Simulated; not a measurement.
Values are calculated unless marked as measured or tabulated.
All-electron atom: Cn in [Rn] 5f14 6d10 7s2 (a chosen configuration; the ground configuration is not known). Code: a radial shooting solver on a logarithmic mesh with Libxc functionals. Model: scalar-relativistic Kohn-Sham, PBE, spin-polarised, spherical densities, finite nucleus; Fermi nuclear charge, rms radius 6.07 fm (estimated from 0.836 A^(1/3) + 0.57 fm).

Unscreened Slater integrals over Kohn-Sham orbitals (hartree). They are taken over the spin-up orbitals.

F0(6d,6d): 0.51847
F2(6d,6d): 0.27066
F4(6d,6d): 0.17968
F0(6d,7s): 0.41710
G2(6d,7s): 0.14670
F0(6d,6p): 0.60613
F2(6d,6p): 0.29087
G1(6d,6p): 0.32259
G3(6d,6p): 0.20276
F0(6d,5f): 0.65892
F2(6d,5f): 0.18942
F4(6d,5f): 0.092955
G1(6d,5f): 0.061277
G3(6d,5f): 0.055782
G5(6d,5f): 0.045254
F0(7s,7s): 0.36731
F0(7s,6p): 0.45196
G1(7s,6p): 0.049002
F0(7s,5f): 0.47307
G3(7s,5f): 0.018230
F0(6p,6p): 0.77095
F2(6p,6p): 0.42227
F0(6p,5f): 0.90547
F2(6p,5f): 0.36511
G2(6p,5f): 0.17217
G4(6p,5f): 0.13820
F0(5f,5f): 1.2713
F2(5f,5f): 0.64928
F4(5f,5f): 0.43377
F6(5f,5f): 0.32278

Cost: the calculation behind this took 2.9 s (wall time) on one thread (processor not recorded).
